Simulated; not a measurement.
[closo-3-(CCH)B8H7]2- (C₂H₈B₈²⁻), 18 atoms. Hardware: 4 threads of Arm Neoverse N1 on a shared host.

Correlated methods freeze 10 core orbitals. A multiply charged anion in the gas phase is held together partly by the finite basis.

(1) How many basis functions does each of these runs have, and roughly what does it cost? PBE-D4/def2-TZVPD, charge -2 triplet at the geometry of the charge -2 singlet, energy; PBE-D4/def2-SVPD, charge -2 singlet, energy, from earlier orbitals; PBE-D4/def2-SVPD, charge -2 singlet, relaxation, 7 steps; PBE0-D4/def2-SVPD, charge -2 singlet, energy, from earlier orbitals; r2SCAN-D4/def2-TZVPD, charge -2 singlet, energy and forces, from earlier orbitals; RPA@PBE/def2-SVPD, charge -2 singlet, energy, from earlier orbitals; r2SCAN0-D4/def2-TZVPD, charge -2 singlet, energy, from earlier orbitals; revPBE-D4/def2-TZVPD, charge -2 singlet, energy, from earlier orbitals; PBE-D4/def2-TZVPD, charge -2 singlet, energy, from earlier orbitals; PBE0-D4/def2-TZVPD, charge -2 singlet, energy, from earlier orbitals; HF/STO-3G, charge -2 singlet, energy; LDA (SPW92)/def2-TZVPD, charge -2 singlet, energy, from earlier orbitals.

## Answers

(1) Other jobs shared the machine, so times can vary by a factor of up to 3. A dash marks memory too small to be measured apart from the calling script's.

| run | functions | fitting or Cholesky vectors | wall time | peak host memory (GiB) |
| --- | --- | --- | --- | --- |
| HF/STO-3G, charge -2 singlet, energy | 58 | 794 | 0.55 s | – |
| PBE-D4/def2-SVPD, charge -2 singlet, energy, from earlier orbitals | 264 | 2122 | 10 s | – |
| LDA (SPW92)/def2-TZVPD, charge -2 singlet, energy, from earlier orbitals | 442 | 2076 | 11 s | 0.78 |
| PBE0-D4/def2-SVPD, charge -2 singlet, energy, from earlier orbitals | 264 | 2122 | 13 s | 0.95 |
| revPBE-D4/def2-TZVPD, charge -2 singlet, energy, from earlier orbitals | 442 | 2076 | 17 s | 0.78 |
| PBE-D4/def2-TZVPD, charge -2 singlet, energy, from earlier orbitals | 442 | 2076 | 18 s | 0.78 |
| RPA@PBE/def2-SVPD, charge -2 singlet, energy, from earlier orbitals | 264 | 2629 | 24 s | 1.2 |
| PBE0-D4/def2-TZVPD, charge -2 singlet, energy, from earlier orbitals | 442 | 2076 | 30 s | 1.7 |
| r2SCAN-D4/def2-TZVPD, charge -2 singlet, energy and forces, from earlier orbitals | 442 | 2076 | 33 s | 0.83 |
| r2SCAN0-D4/def2-TZVPD, charge -2 singlet, energy, from earlier orbitals | 442 | 2076 | 39 s | 1.8 |
| PBE-D4/def2-SVPD, charge -2 singlet, relaxation, 7 steps | 264 | 2122 | 47 s | – |
| PBE-D4/def2-TZVPD, charge -2 triplet at the geometry of the charge -2 singlet, energy | 442 | 3203 | 4 min | 2.9 |
